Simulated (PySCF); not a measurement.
Electrostatic solvation of a mixed set.

Level: PBE0/pcSseg-1 in PySCF, non-relativistic, each on one gas-phase PBE0-D3(BJ)/def2-SVP geometry that isn't relaxed in the solvent. The solvent is an IEF-PCM continuum (Bondi radii, 1.10 Å for H, scaled by 1.2). Only the electrostatic response of the medium enters.

Question: Order them by E(solvent) − E(gas) in water (ε = 78.36), most negative first (kcal/mol).
A. `[CH3:1]/[CH:2]=[C:3](\[CH3:4])[CH2:5][SiH3:6]` with C2–C3–C5–Si6 -100°
B. `[CH3:1][SiH:2]1[CH2:3][CH2:4][CH2:5][CH2:6]1` with C1–Si2–C3–C4 107°, Si2–C3–C4–C5 35°, C3–C4–C5–C6 -50°, C4–C5–C6–Si2 38°
C. `[CH3:1][CH2:2][N:3]([CH2:4][CH3:5])[CH2:6][CH3:7]` with C1–C2–N3–C4 69°, C2–N3–C4–C5 150°, C2–N3–C6–C7 -60°

Answer: C (-2.2), A (-1.7), B (-1.0).

| SMILES | charge | ΔE (kcal/mol) | polarisation term (kcal/mol) | HOMO shift (eV) | dipole gas (D) | dipole solvent (D) | atoms |
| --- | --- | --- | --- | --- | --- | --- | --- |
| CCN(CC)CC | 0 | -2.2 | -2.5 | -0.05 | 0.53 | 0.86 | 22 |
| C/C=C(\C)C[SiH3] | 0 | -1.7 | -1.8 | +0.05 | 0.74 | 0.91 | 18 |
| C[SiH]1CCCC1 | 0 | -1.0 | -1.1 | +0.10 | 0.51 | 0.72 | 18 |

The polarisation term is half the interaction of the solute with the induced surface charges.

Cost: 6 timed runs behind this (PBE0/pcSseg-1 NMR shielding; inputs of 18 to 22 atoms) needed 20 to 78 s of wall time each (median 38 s), on one thread of Intel Xeon Platinum 8488C or Intel Xeon at 2.5 GHz (where recorded). Some hosts were shared with other jobs.
